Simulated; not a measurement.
Values are calculated unless marked as measured or tabulated.
The mean radii <r> (bohr) of the occupied orbitals of an atom or ion are listed with their occupations. Code: a radial shooting solver on a logarithmic mesh with Libxc functionals. Model: scalar-relativistic Kohn-Sham, BLYP, spin-polarised, spherical densities, point nucleus.

orbital  occ.      <r>
1s          2  0.01118
2s          2  0.04696
2p          6  0.04576
3s          2   0.1218
3p          6   0.1295
3d         10   0.1187
4s          2   0.2609
4p          6   0.2876
4d         10   0.2969
4f         14   0.2851
5s          2   0.5240
5p          6   0.5997
5d         10   0.6881
6s          2    1.133
6p          6    1.427
5f         14   0.9311

Name the element and its charge. Open shells, if any, are filled with parallel spins first.

Answer. Z = 104, rutherfordium, charge +4: Rf4+ in [Rn] 5f14. The 1s radius gives Z: for a bare nucleus <r> = (2 gamma + 1)/(2Z) with gamma = sqrt(1 - (Z/c)^2), 0.01107 bohr for Z = 104, and screening makes it slightly larger (0.01118 here). The occupations add up to 100, and the charge is Z minus that.

The calculation behind this took 0.31 s on one thread (processor not recorded).
